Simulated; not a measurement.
Values are calculated unless marked as measured or tabulated.
The nobelium ion No+, configuration [Rn] 5f12 6d1 7s2 (not the ground configuration).

Code: a radial shooting solver on a logarithmic mesh with Libxc functionals. Model: scalar-relativistic Kohn-Sham, r2SCAN, spin-polarised, spherical densities, finite nucleus; open shells are filled with parallel spins first (spin-orbit coupling, left out, can overturn this in heavy ions); meta-GGA in the generalised Kohn-Sham scheme; Fermi nuclear charge, rms radius 5.9 fm (estimated from 0.836 A^(1/3) + 0.57 fm).

Energy parts (eV):
part                       energy
total                  -994445.11
kinetic                1229045.56
electron-nucleus      -2570857.70
Hartree                 362894.94
exchange-correlation    -15527.90

Orbitals (lengths in bohr, moments of r in powers of bohr):
orbital	occ.	eigenvalue (eV)	<r^2>	<r>
1s down	1	-150115.8	0.0001927	0.01161
1s up	1	-150115.8	0.0001927	0.01161
2s up	1	-29304.03	0.002837	0.04869
2s down	1	-29304.00	0.002837	0.04869
2p up	3	-23327.88	0.002707	0.04691
2p down	3	-23327.85	0.002707	0.04691
3s up	1	-7664.534	0.01822	0.1260
3s down	1	-7664.053	0.01822	0.1260
3p up	3	-6039.152	0.02051	0.1328
3p down	3	-6038.631	0.02050	0.1328
3d up	5	-4846.306	0.01728	0.1217
3d down	5	-4845.892	0.01728	0.1216
4s up	1	-2086.686	0.08231	0.2701
4s down	1	-2086.458	0.08233	0.2701
4p up	3	-1556.829	0.09914	0.2955
4p down	3	-1556.699	0.09915	0.2956
4d up	5	-1099.931	0.1072	0.3054
4d down	5	-1099.753	0.1072	0.3054
4f up	7	-644.7205	0.1006	0.2946
4f down	7	-644.3188	0.1006	0.2946
5s up	1	-499.4916	0.3348	0.5474
5s down	1	-498.2165	0.3342	0.5469
5p up	3	-329.6924	0.4334	0.6216
5p down	3	-327.9879	0.4326	0.6210
5d up	5	-171.1310	0.5777	0.7135
5d down	5	-169.1952	0.5773	0.7132
6s up	1	-83.0561	1.572	1.186
6s down	1	-81.5294	1.577	1.188
6p up	3	-42.0975	2.505	1.492
6p down	3	-40.7782	2.514	1.494
5f up	7	-25.5369	1.158	0.9813
5f down	5	-23.6646	1.171	0.9856
7s up	1	-12.5443	10.67	3.088
7s down	1	-11.8470	11.30	3.176
6d up	1	-9.9629	6.907	2.429
6d down	0	-8.8873	7.265	2.485

The highest occupied level is 6d up at -9.963 eV. Summed over all electrons, <r^2> = 73.68 bohr^2, which gives a Langevin (diamagnetic) susceptibility term of -58.4 x 10^-6 cm^3/mol. The spin density at the nucleus is 12.05 e/bohr^3 (1s 0.27, 2s -2.68, 3s -22.23, 4s 30.53, 5s -72.89, 6s 34.44, 7s 44.61). Spin moment in Bohr magnetons: 3.

The run behind this took 0.47 s of wall time on one thread (processor not recorded).
